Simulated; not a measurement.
The structure below was handed to an optimiser as a first guess. H8O3Si3 (intended: SMILES O[Si](O)([SiH3])O[SiH3]), positions of O3 and Si6 exchanged.

```xyz
14

O     -1.3062    -1.1790    -1.8365
Si    -0.3839    -0.6071    -0.5066
O      2.2063     0.0595     0.2949
Si    -1.4399     1.1716     0.3571
O      1.1892    -0.1758    -1.0768
Si    -0.2916    -1.8556     0.6722
H     -1.2847    -0.4390    -2.4943
H     -1.2336    -2.0479     0.9093
H     -1.4547     2.2566    -0.6349
H     -2.8205     0.7958     0.6951
H     -0.7506     1.6226     1.5745
H      3.5496     0.4359    -0.1690
H      2.3239    -1.1844     1.0718
H      1.6966     1.1469     1.1431
```
Charge 0, spin multiplicity 1.

### Question
Where does a relaxation with PBE0/def2-TZVP, restricted as run take it?

### Answer
After 59 energy evaluations the energy has fallen by 510.2 kcal/mol and it ends as a complex of H6O2Si3 + H2O (closest contact O3···H12 1.8 Å), SMILES O.O[Si](O)=[SiH][SiH3]. Against the start: No longer counted as bonds: Si2–Si4 (2.24 → 3.16 Å). Newly counted as bonds: O3–H13 (1.47 → 0.97 Å), O3–H14 (1.47 → 0.96 Å), Si4–Si6 (3.25 → 2.38 Å), O5–H12 (2.60 → 0.99 Å). The end point (C1): minimum of the loosely bound pieces.

Final geometry:
```xyz
14

O     -0.7632    -1.3174    -2.5944
Si    -0.1019    -0.8396    -1.1944
O      2.4727     0.2626     0.8490
Si    -1.3590     0.9421     1.0947
O      1.2493    -0.0342    -1.5577
Si    -0.7363    -1.3464     0.9103
H     -0.2891    -1.0963    -3.4024
H     -2.0683    -1.8454     0.3938
H     -2.2078     1.5816     0.0474
H     -2.1005     1.0913     2.3801
H     -0.1363     1.7964     1.2139
H      1.8030     0.1843    -0.7719
H      2.0172    -0.4472     1.3216
H      2.2201     1.0683     1.3100
```

Another start of this set ends 76.4 kcal/mol lower at this level (the intended structure, SMILES O[Si](O)([SiH3])O[SiH3]; C1). Distances between the pieces and their soft modes are only loosely converged. Bonds are judged by distance (1.2 times the sum of covalent radii, 1.32 for bridging hydrogen, 1.5 where pieces are held stiffly; atoms across a flat four-ring of two O, N, S or halogen bridges, and doubly bridged s-block atoms, are not joined).
